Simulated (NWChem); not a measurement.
Species: C₂H₆BN; SMILES of its parts B.CC#N

```xyz
10

B     -0.0019    -2.1335    -0.0019
H     -0.8823    -2.4745    -0.7946
H      1.1207    -2.4865    -0.3692
H     -0.2496    -2.4888     1.1521
C     -0.0018     1.9988    -0.0016
C      0.0036     0.5487     0.0028
N      0.0030    -0.6175     0.0032
H     -0.9208     2.3785    -0.4922
H      0.8786     2.3874    -0.5525
H      0.0310     2.3887     1.0359
```
Atoms are numbered in this order, from 1.

All runs: NWChem. Medium grid unless said otherwise, to which SCAN and Minnesota functionals are sensitive. Coordinates come from a PBE-D3(BJ)/def2-SVP optimisation.

For level BLYP/def2-SVP:

* **highest occupied level (eV)**: -6.15
* **orbital gap (eV)**: 4.81
* **dipole (D)**: 6.83

Estimate the same quantities for level M06/def2-SVP.

The highest occupied level (eV) is -7.44. The orbital gap (eV) comes out as 6.85 and the dipole (D) is 7.28.
